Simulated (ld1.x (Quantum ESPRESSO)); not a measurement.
Configuration tests for Ca (PAW)

Ca (Z = 20), PAW, made with ld1.x (Quantum ESPRESSO) 7.5 (PBE, scalar-relativistic). Core [Ne], reference 3s2 3p6 3d0 4s2 4p0. Waves: 3s (bound): rcut 1.80, rcutus 2.00 bohr; 4s (bound): rcut 1.80, rcutus 2.00 bohr; 3p (bound): rcut 1.75, rcutus 2.35 bohr; 4p (bound, empty): rcut 1.75, rcutus 2.35 bohr; 3d (bound, empty): rcut 2.35, rcutus 2.90 bohr; 3d channel at 2.25 Ry: rcut 2.35, rcutus 2.90 bohr. Local part: all-electron potential smoothed inside 2.85 bohr (lloc = -2). Core correction: Bessel-smoothed model core, default radius (core density twice the valence density). Augmentation charge: PSQ, inside the norm-conserving radii.

Energies are relative to the spin-unpolarised reference configuration 3s2 3p6 3d0 4s2 4p0; without spin polarisation the order of configurations can differ from experiment. Not all tests gave a result: test run stopped at test 5 of 7 (negative rho), 1 before it not solved. Left out of the table: 3s2 3p6 3d0 4s0 4p0 (pseudo-atom not self-consistent, printed error -580 eV).

```
  valence configuration  charge  ΔE all-electron (eV)  error AE − PS (meV)
    3s2 3p6 3d0 4s1 4p0      +1                 6.309                 -0.3
  3s2 3p6 3d0 4s1.5 4p0    +0.5                 2.504                 -0.1
3s2 3p6 3d0.5 4s1.5 4p0       0                 1.053                 -1.0
```

Timing: the run behind this took 2.7 s of wall time on one thread (processor not recorded).
